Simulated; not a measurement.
Consider the ligand exchange at the Si–C bond: `CC(F)[SiH2]N` + `N[SiH](O)S` → `N[SiH2]S[SiH](N)O` + `CCF`.

Gas-phase electronic energies from the program, PBE0-D4/def2-TZVP geometries. CBS: MP2 limit from def2 TZ/QZ plus the TZ coupled-cluster correction, frozen cores. One conformer a species, not always the lowest.

```tsv
level	ΔE (kJ/mol)
MP2/def2-TZVPP	-117.0
HF/CBS(def2)	-98.3
```

What does CCSD(T)/CBS give? (Best estimate.)

The program gave: -110.5 kJ/mol. The listed levels differ from it by -6.5, 12.2 kJ/mol.

Largest T1 diagnostic among the species: 0.012.

In def2-TZVPP, CCSD(T) changes the Hartree–Fock value by −10.4 kJ/mol (the triples alone add −3.8 kJ/mol) and MP2 changes it by −17.9 kJ/mol. The D4 term adds −7.9 kJ/mol with B3LYP and −4.3 kJ/mol with PBE0; it sums over pairs of atoms, weighted by their polarisabilities, and B3LYP, whose exchange is more repulsive, gets the larger term.

B3LYP here is the variant with VWN-RPA as its local correlation; programs differ in this.

CCSD(T)/CBS has its own doubt, a few kJ/mol and more with outer-core shells, so smaller differences from it don't rank the levels.

Wall-clock times of runs on species here: PBE0-D4/def2-TZVP vibrational analysis (2 runs), 30 s to 2.4 min each. They ran on 2 threads of Arm Neoverse V1 (where recorded). Some shared hosts; development build.
